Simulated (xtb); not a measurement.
xtb input (GFN2-xTB):

```bash
xtb mol.xyz --gfn 2 --sp --chrg 0 --uhf 0
```
mol.xyz:
```
6

C      1.36656412    -0.18415937    -0.09598662
C      0.06593869    -0.00888596    -0.00463149
F     -0.83029842    -0.97785241     0.07898218
F     -0.54605565     1.16333108     0.01769207
H      2.01907743     0.67097753    -0.15970021
H      1.77309228    -1.18201362    -0.10665944
```

Output:

```
           -------------------------------------------------
          |                Calculation Setup                |
           -------------------------------------------------

           -------------------------------------------------
          |                 G F N 2 - x T B                 |
           -------------------------------------------------

        Reference                      10.1021/acs.jctc.8b01176
      * Hamiltonian:
        H0-scaling (s, p, d)           1.850000    2.230000    2.230000
        zeta-weighting                 0.500000
      * Dispersion:
        s8                             2.700000
        a1                             0.520000
        a2                             5.000000
        s9                             5.000000
      * Repulsion:
        kExp                           1.500000    1.000000
        rExp                           1.000000
      * Coulomb:
        alpha                          2.000000
        third order                    shell-resolved
        anisotropic                    true
        a3                             3.000000
        a5                             4.000000
        cn-shift                       1.200000
        cn-exp                         4.000000
        max-rad                        5.000000

          ...................................................
          :                      SETUP                      :
          :.................................................:
          :  # basis functions                  18          :
          :  # atomic orbitals                  18          :
          :  # shells                           10          :
          :  # electrons                        24          :
          :  max. iterations                   250          :
          :  Hamiltonian                  GFN2-xTB          :
          :  restarted?                      false          :
          :  GBSA solvation                  false          :
          :  PC potential                    false          :
          :  electronic temp.          300.0000000     K    :
          :  accuracy                    1.0000000          :
          :  -> integral cutoff          0.2500000E+02      :
          :  -> integral neglect         0.1000000E-07      :
          :  -> SCF convergence          0.1000000E-05 Eh   :
          :  -> wf. convergence          0.1000000E-03 e    :
          :  Broyden damping             0.4000000          :
          :  net charge                          0          :
          :  unpaired electrons                  0          :
          ...................................................

 iter      E             dE          RMSdq      gap      omega  full diag
   1    -14.7845464 -0.147845E+02  0.526E+00    5.97       0.0  T
   2    -14.8173005 -0.327541E-01  0.446E+00    5.39       1.0  T
   3    -14.8465483 -0.292478E-01  0.219E+00    5.46       1.0  T
   4    -14.8470421 -0.493770E-03  0.508E-01    5.46       1.0  T
   5    -14.8473334 -0.291294E-03  0.102E-01    5.47       1.0  T
   6    -14.8473402 -0.680886E-05  0.267E-02    5.47       1.5  T
   7    -14.8473404 -0.190394E-06  0.819E-03    5.47       5.0  T
   8    -14.8473405 -0.154059E-06  0.205E-03    5.47      19.9  T
   9    -14.8473405 -0.144290E-08  0.123E-03    5.47      33.3  T
  10    -14.8473406 -0.710371E-08  0.301E-05    5.47    1354.8  T
  11    -14.8473406  0.404654E-11  0.445E-05    5.47     916.7  T

   *** convergence criteria satisfied after 11 iterations ***

         #    Occupation            Energy/Eh            Energy/eV
      -------------------------------------------------------------
         1        2.0000           -0.8631787             -23.4883
       ...           ...                  ...                  ...
         6        2.0000           -0.5885082             -16.0141
         7        2.0000           -0.5603008             -15.2466
         8        2.0000           -0.5330459             -14.5049
         9        2.0000           -0.5247823             -14.2801
        10        2.0000           -0.5102713             -13.8852
        11        2.0000           -0.5082633             -13.8305
        12        2.0000           -0.4413268             -12.0091 (HOMO)
        13                         -0.2404086              -6.5419 (LUMO)
        14                          0.0563963               1.5346
        15                          0.0606209               1.6496
        16                          0.1636741               4.4538
        17                          0.3874382              10.5427
        18                          0.5923884              16.1197
      -------------------------------------------------------------
                  HL-Gap            0.2009182 Eh            5.4673 eV
             Fermi-level           -0.3408677 Eh           -9.2755 eV

 SCC (total)                   0 d,  0 h,  0 min,  0.005 sec
 SCC setup                      ...        0 min,  0.000 sec (  3.172%)
 Dispersion                     ...        0 min,  0.000 sec (  0.967%)
 classical contributions        ...        0 min,  0.000 sec (  0.573%)
 integral evaluation            ...        0 min,  0.001 sec ( 13.584%)
 iterations                     ...        0 min,  0.003 sec ( 53.263%)
 molecular gradient             ...        0 min,  0.001 sec ( 23.322%)
 printout                       ...        0 min,  0.000 sec (  4.679%)

         :::::::::::::::::::::::::::::::::::::::::::::::::::::
         ::                     SUMMARY                     ::
         :::::::::::::::::::::::::::::::::::::::::::::::::::::
         :: total energy             -14.731585985203 Eh    ::
         :: gradient norm              0.010104826298 Eh/a0 ::
         :: HOMO-LUMO gap              5.467262550341 eV    ::
         ::.................................................::
         :: SCC energy               -14.847340457291 Eh    ::
         :: -> isotropic ES            0.021851774259 Eh    ::
         :: -> anisotropic ES          0.001149971566 Eh    ::
         :: -> anisotropic XC         -0.005584772061 Eh    ::
         :: -> dispersion             -0.001827261828 Eh    ::
         :: repulsion energy           0.115754472088 Eh    ::
         :: add. restraining           0.000000000000 Eh    ::
         :: total charge               0.000000000000 e     ::
         :::::::::::::::::::::::::::::::::::::::::::::::::::::

           -------------------------------------------------
          |                Property Printout                |
           -------------------------------------------------

    * Orbital Energies and Occupations

         #    Occupation            Energy/Eh            Energy/eV
      -------------------------------------------------------------
         1        2.0000           -0.8631787             -23.4883
         2        2.0000           -0.8544029             -23.2495
         3        2.0000           -0.6784909             -18.4627
         4        2.0000           -0.6224784             -16.9385
         5        2.0000           -0.6005141             -16.3408
         6        2.0000           -0.5885082             -16.0141
         7        2.0000           -0.5603008             -15.2466
         8        2.0000           -0.5330459             -14.5049
         9        2.0000           -0.5247823             -14.2801
        10        2.0000           -0.5102713             -13.8852
        11        2.0000           -0.5082633             -13.8305
        12        2.0000           -0.4413268             -12.0091 (HOMO)
        13                         -0.2404086              -6.5419 (LUMO)
        14                          0.0563963               1.5346
Note: The following floating-point exceptions are signalling: IEEE_DENORMAL
normal termination of xtb
        15                          0.0606209               1.6496
        16                          0.1636741               4.4538
        17                          0.3874382              10.5427
        18                          0.5923884              16.1197
      -------------------------------------------------------------
                  HL-Gap            0.2009182 Eh            5.4673 eV
             Fermi-level           -0.3408677 Eh           -9.2755 eV

     #   Z          covCN         q      C6AA      α(0)
     1   6 C        2.836    -0.145    31.726     9.230
     2   6 C        2.549     0.330    21.463     7.572
     3   9 F        0.789    -0.185    11.083     3.933
     4   9 F        0.789    -0.185    11.083     3.933
     5   1 H        0.926     0.093     1.849     2.127
     6   1 H        0.926     0.093     1.849     2.127

 Mol. C6AA /au·bohr⁶  :        379.074955
 Mol. C8AA /au·bohr⁸  :       8363.355842
 Mol. α(0) /au        :         28.920829

Wiberg/Mayer (AO) data.
largest (>0.10) Wiberg bond orders for each atom

 ---------------------------------------------------------------------------
     #   Z sym  total        # sym  WBO       # sym  WBO       # sym  WBO
 ---------------------------------------------------------------------------
     1   6 C    3.973 --     2 C    1.841     5 H    0.968     6 H    0.968
     2   6 C    3.823 --     1 C    1.841     3 F    0.984     4 F    0.984
     3   9 F    1.145 --     2 C    0.984
     4   9 F    1.145 --     2 C    0.984
     5   1 H    0.991 --     1 C    0.968
     6   1 H    0.991 --     1 C    0.968
 ---------------------------------------------------------------------------

Topologies differ in total number of bonds
Writing topology from bond orders to xtbtopo.mol

molecular dipole:
                 x           y           z       tot (Debye)
 q only:        0.814      -0.110      -0.057
   full:        0.858      -0.116      -0.060       2.205
molecular quadrupole (traceless):
                xx          xy          yy          xz          yz          zz
 q only:        1.247      -0.350      -1.324      -0.079       0.052       0.077
  q+dip:        1.760      -0.513      -2.012      -0.100       0.080       0.253
   full:        1.095      -0.410      -1.936      -0.011       0.083       0.841

           -------------------------------------------------
          | TOTAL ENERGY              -14.731585985203 Eh   |
          | GRADIENT NORM               0.010104826298 Eh/α |
          | HOMO-LUMO GAP               5.467262550341 eV   |
           -------------------------------------------------

------------------------------------------------------------------------
------------------------------------------------------------------------
 total:
 SCF:
```
